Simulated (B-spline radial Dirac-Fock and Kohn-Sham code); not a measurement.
**Conversion-electron coefficients: Cf, 17.5 keV**

Z = 98 (californium), transition energy 17.5 keV. These are calculated numbers from a radial finite-basis atomic code; the model is a Dirac-Hartree-Slater potential of the neutral atom with a Latter tail (no hole, which puts coefficients of high multipoles low close above an edge), finite nucleus with surface currents. The K shell is not open to conversion at this energy. Subshells that would emit electrons below 1 keV are left out.

| subshell | electron energy (keV) | E2 | E3 | E4 | E5 | M3 |
| --- | --- | --- | --- | --- | --- | --- |
| M1 | 10.74 | 282 | 14800 | 366000 | 7.85e+06 | 3.53e+06 |
| M2 | 11.16 | 10400 | 1.98e+06 | 1.11e+08 | 3.74e+09 | 88300 |
| M3 | 12.38 | 10400 | 1.69e+06 | 8.59e+07 | 2.64e+09 | 3.22e+07 |
| M4 | 13.02 | 174 | 363000 | 3.68e+08 | 6.54e+10 | 323000 |
| M5 | 13.25 | 99.4 | 668000 | 4.39e+08 | 6.74e+10 | 927000 |
| total |  | 29200 | 6.66e+06 | 1.46e+09 | 2.17e+11 | 5.17e+07 |

Question: For a pure E4 transition, what fraction of decays emits a photon?

Answer: 1/(1 + α) = 6.84e-10 with the total α = 1.46e+09; the total includes the outer subshells that are not listed.
